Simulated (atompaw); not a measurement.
# PBE PAW (atompaw) dataset for vanadium (V), scalar-relativistic all-electron reference.

atompaw 4.2.0.5 was run on this input:

```
V 23
GGA-PBE scalarrelativistic loggrid 1500 logderivrange -5 5 251
4 4 3 0 0 0
4 1 0
3 2 3
0 0 0
c
c
c
v
c
v
v
v
2
2.65 2.65 2.10 2.15
y
2.8
n
n
y
0.8
n
custom polynom2 7 10 vanderbiltortho besselshape
3 1 vpsmatchnc
2.65
2.65
1.75
2.65
2.50
2.50
PWSCFOUT
UPFDX 0.0125d0 UPFXMIN -7.d0 UPFZMESH 23.d0
END
```

Command:

```bash
atompaw < V.input > V.log
```

Resulting log (summary file):

```
Completed calculations for V (AE)

 Exchange-correlation type: GGA, Perdew-Burke-Ernzerhof

 Radial integration grid is logarithmic
 r0 =   3.5730895E-04 h =   8.2181060E-03   n =      1500 rmax =   8.0000000E+01

 Scalar relativistic calculation

 AEatom converged in  36 iterations
   nz     =  23.00
   delta  =       8.065707617277E-17

 All Electron Orbital energies:
  n  l      occupancy      energy
  1  0      2.0000000E+00 -3.9429617E+02
  2  0      2.0000000E+00 -4.4293241E+01
  3  0      2.0000000E+00 -5.1622107E+00
  4  0      2.0000000E+00 -3.4560820E-01
  2  1      6.0000000E+00 -3.6981453E+01
  3  1      6.0000000E+00 -3.2369729E+00
  4  1      0.0000000E+00 -1.0612241E-01
  3  2      3.0000000E+00 -3.7959068E-01

 Total energy
   Total                    :    -1898.01046936665171

 ---
 Completed calculations for V (SC)

 Exchange-correlation type: GGA, Perdew-Burke-Ernzerhof

 Radial integration grid is logarithmic
 r0 =   3.5730895E-04 h =   8.2181060E-03   n =      1500 rmax =   8.0000000E+01

 Scalar relativistic calculation

 SCatom converged in   1 iterations
   nz     =  23.00
   delta  =       8.398328083043E-18

 Valence Electron Orbital energies:
  n  l      occupancy      energy
   4  0      2.0000000E+00 -3.4560820E-01
   3  1      6.0000000E+00 -3.2369729E+00
   4  1      0.0000000E+00 -1.0612241E-01
   3  2      3.0000000E+00 -3.7959068E-01

 Total energy
   Total                    :    -1898.01046936667876
   Valence                  :     -170.10631155455712

 PAW parameters:
       lmax =            2
         rc =    2.6633935692811703
        irc =         1086
   rc_shape =    2.6633935692811703
    rc_vloc =    2.1158558957481937
    rc_core =    2.1509258434835821
   Vloc: VPS match (norm-conservation) with l= 3;e=   1.0000E+00
   Projector type: improved polynomial pseudization + Vanderbilt ortho.
   Bessel compensation charge shape zeroed at rc

 Number of basis functions     6
 No.   n  nodes  l      Energy         Cp coeff         Occ
  1    4    3    0   -0.3456082E+00  0.9570607E+01  0.2000000E+01
  2  999    4    0    0.2800000E+01  0.2949809E+00  0.0000000E+00
  3    3    1    1   -0.3236973E+01  0.6029550E+01  0.6000000E+01
  4    4    2    1   -0.1061224E+00 -0.1692366E+02  0.0000000E+00
  5    3    0    2   -0.3795907E+00  0.1087770E+02  0.3000000E+01
  6  999    1    2    0.8000000E+00 -0.7564285E+01  0.0000000E+00

 Eigenvalues of overlap operator (in the basis of projectors):
    1        3.65534693E-01
    2        1.02256945E+00
    3        3.74224184E+00
    4        1.87549263E+01
    5        3.89306583E+04
    6        2.97379104E+05

 Orbital leakage outside PAW augmentation regions
   orb  is_core?  %out_of_sphere
   1 0    T           0.00
   2 0    T           0.00
   3 0    T           0.07
   4 0    F          67.61
   2 1    T           0.00
   3 1    F           0.29
   4 1    F          87.89
   3 2    F           9.05

 Summary of PAW energies
   Total valence energy     :   -170.10631305238039
   Smooth energy            :      0.82643477641936
   One center               :   -170.93274782879973
   Smooth kinetic           :     14.51426397487753
   Vloc energy              :    -11.41384903871415
   Smooth exch-corr         :     -4.51027757837393
   One-center xc            :    -85.71152136729924
```

Note: ghost state, extra bound levels that the all-electron valence spectrum of the same l lacks: s at -22.1 eV. A true bound ghost makes a file unfit for plane-wave use.

The run took about 4.8 s on one core of a shared server CPU.
